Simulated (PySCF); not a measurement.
Eu(CH3)3 relaxed at several levels

Computed with PySCF 2.14.0, def2-SVP on the ligands, density fitting, scalar-relativistic core potentials, no spin-orbit coupling, vacuum. Each row is relaxed at its own level from the same template. Distances are means of the shortest metal–ligand contacts, charges and spins Mulliken's; removal energies are rigid, with the ligand's formal charge and no counterpoise, so too large; for an anion taken off a cation in vacuum most of it is the attraction of opposite charges, and multiply charged cations can part far more cheaply with an electron moved from ligand to metal. lcecp potentials hold a fixed number of 4f electrons in the core, out of states, spins and gaps.

| level | basis on the metal | point group | M–CH3 (Å) | charge on M (e) | dipole (D) | removal of one CH3 (eV) | unstable modes (below −25 cm⁻¹) |
| --- | --- | --- | --- | --- | --- | --- | --- |
| PBE | lcecp-1-SVP with ECP52 | C3 | 2.396 | 0.87 | 4.35 | 9.34 | 3 (soft) |
| TPSS | lcecp-1-SVP with ECP52 | C3 | 2.419 | 1.04 | 4.54 | 9.25 | not given |

Task: What does the calculation give for PBE0, lcecp-1-SVP with ECP52?

Result: point group: C3, M–CH3 (Å): 2.395, charge on M (e): 1.09, dipole (D): 4.53, removal of one CH3 (eV): 9.33, unstable modes (below −25 cm⁻¹): not given.
```xyz
13

Eu    0.0000    0.0000    0.8633
C     2.2204   -0.0021   -0.0348
H     2.2802    0.7057   -0.8846
H     3.0107    0.3077    0.6780
H     2.5197   -0.9930   -0.4274
C    -1.1084    1.9240   -0.0348
H    -1.7513    1.6219   -0.8846
H    -1.7718    2.4535    0.6780
H    -0.3999    2.6786   -0.4274
C    -1.1120   -1.9219   -0.0348
H    -0.5290   -2.3276   -0.8846
H    -1.2389   -2.7612    0.6780
H    -2.1198   -1.6857   -0.4274
```

Members with unstable modes aren't minima as they stand: saddle points kept by symmetry or, where the modes are soft, flat surfaces and noise. Moved off a saddle point of the template and relaxed again: PBE, PBE0, TPSS. One start shape was tried for each, so a minimum needn't be the lowest isomer.

Cost: 10 timed runs behind this (inputs of 13 atoms) took 1.3 s to 3.3 min of wall time each (median 58 s), on 2 threads of various Arm Neoverse and Intel Xeon processors. The hosts were shared, so the times are rough.
